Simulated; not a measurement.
All-electron atom: Rh+ in [Kr] 4d8. Method: scalar-relativistic Kohn-Sham, r2SCAN, spin-unpolarised, spherical densities, finite nucleus; meta-GGA in the generalised Kohn-Sham scheme; Fermi nuclear charge, rms radius 4.4945 fm; computed with a radial shooting solver on a logarithmic mesh with Libxc functionals.

Normalised radial functions P(r) = r R(r), r in bohr:

| r | 3p | 3d | 4d |
|---|---|---|---|
| 0.003664 | 0.0162 | 0.0001 | 0.0000 |
| 0.005689 | 0.0355 | 0.0005 | 0.0001 |
| 0.008904 | 0.0774 | 0.0016 | 0.0005 |
| 0.01394 | 0.1631 | 0.0055 | 0.0017 |
| 0.02181 | 0.3240 | 0.0184 | 0.0057 |
| 0.03414 | 0.5815 | 0.0581 | 0.0180 |
| 0.05301 | 0.8738 | 0.1655 | 0.0511 |
| 0.08297 | 0.9622 | 0.4226 | 0.1294 |
| 0.1299 | 0.4118 | 0.8937 | 0.2673 |
| 0.2033 | -0.8266 | 1.4527 | 0.4032 |
| 0.3156 | -1.7290 | 1.6558 | 0.3453 |
| 0.494 | -1.3295 | 1.1723 | -0.0752 |
| 0.7732 | -0.4100 | 0.4336 | -0.6449 |
| 1.21 | -0.0413 | 0.0674 | -0.8516 |
| 1.879 | -0.0009 | 0.0032 | -0.6172 |
| 2.941 | 0.0000 | 0.0000 | -0.2783 |
| 4.603 | 0.0000 | 0.0000 | -0.0689 |
| 7.205 | 0.0000 | 0.0000 | -0.0067 |
| 11.19 | 0.0000 | 0.0000 | -0.0002 |

3p: eigenvalue -497.01 eV, 1 radial node at r = 0.154 bohr, <r> = 0.390 bohr, 90 % of the charge inside 0.587 bohr. 3d: eigenvalue -311.09 eV, 0 radial nodes, <r> = 0.370 bohr, 90 % of the charge inside 0.588 bohr. 4d: eigenvalue -13.603 eV, 1 radial node at r = 0.465 bohr, <r> = 1.53 bohr, 90 % of the charge inside 2.48 bohr.

The run behind this needed 0.11 s (wall time) on one thread of Intel Xeon Platinum 8488C. The host was shared with other jobs, which can slow a run.
